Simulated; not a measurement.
Results at the PBE0-D4/def2-TZVP geometry: HOMO energy (B3LYP/def2-TZVPP) -6.69 eV; size of the dipole moment (ωB97M-V/def2-TZVPP) 1.52 D; HOMO–LUMO gap (ωB97M-V/def2-TZVPP) 9.77 eV.

Each molecule was computed in one conformer, which needn't be the lowest.

Question: Which molecule gave them?
A. `FC[NH][ZnH]`
B. `C[CH2][SbH][OH]`
C. `N#CB(N)O`
D. `N=C(N)O`

Answer: B. The others give `N=C(N)O`: -6.81, 1.90, 11.39; `FC[NH][ZnH]`: -7.06, 1.80, 10.35; `N#CB(N)O`: -8.33, 3.08, 12.39.

B3LYP here is the variant with VWN-RPA as its local correlation; programs differ in this.

Wall-clock times of runs on species here: PBE0-D4/def2-TZVP vibrational analysis (2 runs), 64 s to 1.7 min each. They ran on 2 threads of Arm Neoverse V1 or Arm Neoverse V2. Shared hosts; development build.
